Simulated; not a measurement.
Computed with an electronic-structure code on PBE0-D4/def2-TZVP structures; ΔE is electronic, products minus reactants. CCSD(T)/CBS is the MP2 limit (def2-TZVPP, def2-QZVPP) plus CCSD(T) − MP2 in def2-TZVPP, frozen cores. DFT in def2-TZVPP. B3LYP here is the variant with VWN-RPA as its local correlation; programs differ in this. For Ga outer-core shells are correlated without core-valence functions, which leaves a few kJ/mol of doubt a bond. Scalar relativity is left out up to krypton. Each species was taken in one conformer, which may not be the lowest.

Reaction (redistribution): `CB(N)[SiH2]C#N` + `[PH2][GaH2]` → `CB(N)P` + `N#C[SiH2][GaH2]`

```json
{"level": "PBE-D4", "ΔE (kJ/mol)": "14.3", "difference from CCSD(T)/CBS": "0.1"}
{"level": "r2SCAN-D4", "ΔE (kJ/mol)": "14.7", "difference from CCSD(T)/CBS": "0.5"}
{"level": "PBE0-D4", "ΔE (kJ/mol)": "13.4", "difference from CCSD(T)/CBS": "-0.8"}
{"level": "B3LYP-D4", "ΔE (kJ/mol)": "14.1", "difference from CCSD(T)/CBS": "-0.1"}
{"level": "ωB97X-V", "ΔE (kJ/mol)": "13.3", "difference from CCSD(T)/CBS": "-0.9"}
{"level": "ωB97M-V", "ΔE (kJ/mol)": "14.1", "difference from CCSD(T)/CBS": "-0.1"}
{"level": "B2PLYP", "ΔE (kJ/mol)": "14.4", "difference from CCSD(T)/CBS": "0.2"}
{"level": "PBE", "ΔE (kJ/mol)": "14.2", "difference from CCSD(T)/CBS": "0.0"}
{"level": "r2SCAN", "ΔE (kJ/mol)": "14.4", "difference from CCSD(T)/CBS": "0.2"}
{"level": "PBE0", "ΔE (kJ/mol)": "13.2", "difference from CCSD(T)/CBS": "-1.0"}
{"level": "B3LYP", "ΔE (kJ/mol)": "14.2", "difference from CCSD(T)/CBS": "0.0"}
{"level": "HF/def2-TZVPP", "ΔE (kJ/mol)": "11.9", "difference from CCSD(T)/CBS": "-2.3"}
{"level": "MP2/def2-TZVPP", "ΔE (kJ/mol)": "14.6", "difference from CCSD(T)/CBS": "0.4"}
{"level": "SCS-MP2/def2-TZVPP", "ΔE (kJ/mol)": "13.9", "difference from CCSD(T)/CBS": "-0.3"}
{"level": "CCSD/def2-TZVPP", "ΔE (kJ/mol)": "13.4", "difference from CCSD(T)/CBS": "-0.8"}
{"level": "CCSD(T)/def2-TZVPP", "ΔE (kJ/mol)": "14.3", "difference from CCSD(T)/CBS": "0.1"}
{"level": "HF/def2-QZVPP", "ΔE (kJ/mol)": "11.5", "difference from CCSD(T)/CBS": "-2.7"}
{"level": "MP2/def2-QZVPP", "ΔE (kJ/mol)": "14.4", "difference from CCSD(T)/CBS": "0.2"}
{"level": "SCS-MP2/def2-QZVPP", "ΔE (kJ/mol)": "13.8", "difference from CCSD(T)/CBS": "-0.4"}
{"level": "HF/CBS(def2)", "ΔE (kJ/mol)": "11.5", "difference from CCSD(T)/CBS": "-2.7"}
{"level": "MP2/CBS(def2)", "ΔE (kJ/mol)": "14.5", "difference from CCSD(T)/CBS": "0.3"}
{"level": "CCSD/CBS(def2)", "ΔE (kJ/mol)": "13.3", "difference from CCSD(T)/CBS": "-0.9"}
{"level": "CCSD(T)/CBS", "ΔE (kJ/mol)": "14.2", "difference from CCSD(T)/CBS": "0"}
```

Largest T1 diagnostic among the species: 0.014.

CCSD(T)/CBS has its own doubt, a few kJ/mol and more with outer-core shells, so smaller differences from it don't rank the levels.

Wall times of runs on species here (6 to 13 atoms): PBE-D4/def2-TZVPP single point (4 runs), 2.5 to 4 s each; B3LYP-D4/def2-TZVPP single point (4 runs), 3.9 to 8.5 s each; wB97X-V/def2-TZVPP single point (4 runs), 9 to 13 s each; wB97M-V/def2-TZVPP single point (4 runs), 13 to 19 s each; PBE0-D4/def2-TZVP relaxation (4 runs), 29 s to 2.6 min each; CCSD(T)/def2-TZVPP single point (4 runs), 26 s to 18 min each. They ran on 2 to 4 threads of various Arm Neoverse processors. The hosts were shared, and the program was a development build.
